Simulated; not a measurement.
Results of a calculation; reference values are marked as such.
All-electron atom: Si2+ in [Ne] 3s2. Code: a radial shooting solver on a logarithmic mesh with Libxc functionals. Model: non-relativistic Kohn-Sham, RPBE, spin-polarised, spherical densities, point nucleus.

Radial electron density D(r) = 4 pi r^2 rho(r):

| r (bohr) | D(r) (e/bohr) |
|---|---|
| 0.01181 | 2.232 |
| 0.01489 | 3.256 |
| 0.01893 | 4.700 |
| 0.02406 | 6.581 |
| 0.03059 | 8.868 |
| 0.03858 | 11.30 |
| 0.04904 | 13.68 |
| 0.06234 | 15.38 |
| 0.07925 | 15.79 |
| 0.09995 | 14.70 |
| 0.1271 | 12.45 |
| 0.1615 | 10.28 |
| 0.2053 | 9.653 |
| 0.259 | 11.02 |
| 0.3292 | 13.32 |
| 0.4185 | 14.30 |
| 0.532 | 12.45 |
| 0.6709 | 8.553 |
| 0.8529 | 4.485 |
| 1.084 | 2.117 |
| 1.378 | 1.434 |
| 1.738 | 1.319 |
| 2.21 | 0.9520 |
| 2.809 | 0.4314 |
| 3.571 | 0.1171 |
| 4.504 | 0.01766 |
| 5.725 | 0.001096 |

D(r) has 2 maxima, at r = 0.0749, 0.409 bohr, and minima at 0.196 bohr, inside which lie 2.20 electrons.

Time and hardware: the calculation behind this took 0.05 s (wall time) on one thread (processor not recorded).
